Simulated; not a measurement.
Isoelectronic series with 10 electrons, each ion in its NIST ground configuration. Calculated with a radial shooting solver on a logarithmic mesh with Libxc functionals: Dirac Kohn-Sham, BLYP, spin-unpolarised, spherical densities, point nucleus. Total energies (hartree) and orbital eigenvalues (eV):

\begin{tabular}{lrrrr}
ion & configuration & E (hartree) & 2p3/2 & 2p1/2 \\ \hline
P5+ & [Ne] & -335.61874 & -199.6420 & -200.5828 \\
V13+ & [Ne] & -877.63431 & -856.5635 & -863.9581 \\
Ga21+ & [Ne] & -1684.62471 & -1951.209 & -1980.041 \\
Ag37+ & [Ne] & -4128.89989 & -5461.625 & -5644.913 \\
Cs45+ & [Ne] & -5792.8096 & -7885.187 & -8253.138 \\
Eu53+ & [Ne] & -7776.7171 & -10761.56 & -11436.81 \\
Lu61+ & [Ne] & -10107.7545 & -14097.69 & -15259.01 \\
Au69+ & [Ne] & -12822.4601 & -17901.76 & -19805.65 \\
Fr77+ & [Ne] & -15971.1666 & -22183.21 & -25196.34 \\
Am85+ & [Ne] & -19625.7154 & -26952.67 & -31603.44 \\
Lr93+ & [Ne] & -23894.1920 & -32221.85 & -39288.32 \\
\end{tabular}

Time and hardware: 11 timed runs behind this needed 0.06 s of wall time each, on one thread (processor not recorded).
